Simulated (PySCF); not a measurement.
## Two structures, one formula

The two ends of one reaction step of CH8FNSi, singlet (PBE0-D4/def2-TZVP).

A:

```xyz
12
angstrom
Si 0.0020 0.7006 0.6823
C 0.5721 -1.0306 1.0331
H -1.3684 0.9644 1.1888
H 0.9297 1.6923 1.2989
N -0.1055 0.9059 -1.0641
H -0.9235 -0.4417 -1.6081
F -1.3637 -1.2601 -1.8507
H 0.6043 -1.2145 2.1096
H 1.5755 -1.2028 0.6353
H -0.1081 -1.7499 0.5718
H 0.7773 0.8874 -1.5601
H -0.6191 1.7232 -1.3691
```

B:

```tsv
atom	x (Å)	y (Å)	z (Å)
Si1	-1.0435	1.3046	0.1482
C2	1.3968	-2.2358	0.5979
H3	-2.1730	1.8039	0.9627
H4	0.2358	1.2123	0.8838
N5	-0.8292	2.3493	-1.1694
H6	0.4298	-1.9541	0.1833
F7	-1.4324	-0.2015	-0.2518
H8	1.4773	-1.8604	1.6180
H9	2.1945	-1.8071	-0.0087
H10	1.4914	-3.3214	0.6036
H11	0.0138	2.3513	-1.7189
H12	-1.6087	2.7321	-1.6779
```

Computed with PySCF 2.14 with density fitting (its default auxiliary sets; JK sets also for MP2 and CCSD(T)) (basis: def2-TZVPP); correlated methods freeze the cores. B3LYP uses VWN-RPA correlation.

(1) Which structure is lower at CCSD(T), and by how much? (To be estimated.)

T1 diagnostic: at most 0.010.

Results:

(1) The calculation gives: B, by 116.7 kJ/mol (electronic energy, against the other). By their contacts, A is a complex of CH₇NSi ([CH3][SiH2][NH2]) + HF and B is a complex of SiNH₄F ([NH2][SiH2][F]) + CH₄.

All methods give the same order:

| method | E(B) − E(A) (kJ/mol) |
| --- | --- |
| SPW92 | -81.8 |
| PBE-D4 | -98.3 |
| r2SCAN-D4 | -113.9 |
| PBE0-D4 | -103.4 |
| B3LYP-D4 | -117.4 |
| BHLYP-D4 | -126.0 |
| wB97M-V | -116.8 |
| HF | -154.4 |
| MP2 | -115.4 |
| CCSD | -121.9 |
| CCSD(T) | -116.7 |

Labels in which every atom is bracketed show which atoms are joined, not bond orders.

For scale, one of the runs: CCSD(T)/def2-TZVPP, 247 basis functions, launched by `OMP_NUM_THREADS=4 python run.py`. The run took 7.4 min on 4 CPU threads of an AMD EPYC 9R45 (shared host), with 5.4 GiB of host memory at its peak.
